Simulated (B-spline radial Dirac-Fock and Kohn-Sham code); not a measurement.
## K-line shifts caused by a second vacancy in Cm⁴⁵⁺

System: curium as Cm⁴⁵⁺ in the configuration 1s2 2s2 2p6 3s2 3p6 3d10 4s2 4p6 4d10 4f5.

Method: multi-electron Dirac-Fock with separately optimised hole states, Breit and Lamb-shift corrections added in first order. Computed with a radial atomic solver. Each two-hole energy is an average over J within one jj subconfiguration, not an observable level; in light atoms, where LS coupling holds, the j-resolved values are not observed lines, and for a K spectator the Kα1 hypersatellite is nearly forbidden. Electron correlation is not included.

Lines without a spectator: Kα2 (K-L2) 104586.8 eV, Kα1 (K-L3) 109270.9 eV, Kβ3 (K-M2) 122328.2 eV, Kβ1 (K-M3) 123442.4 eV. Shifts in eV with one spectator hole (a dash: not computed, or left out as unreliable):

```
spectator hole      Kα2      Kα1      Kβ3      Kβ1
        K (1s)  +1516.3  +1727.4  +1995.5  +2047.5
    L2 (2p1/2)   +220.3   +326.3        –   +552.1
    L3 (2p3/2)   +115.2   +145.7   +326.5        –
    M2 (3p1/2)        –    +58.4    +98.3   +118.5
    M3 (3p3/2)   +20.85        –    +66.5    +71.7
    M4 (3d3/2)    +6.12    +4.38        –        –
    M5 (3d5/2)    -0.49    +6.00        –        –
```
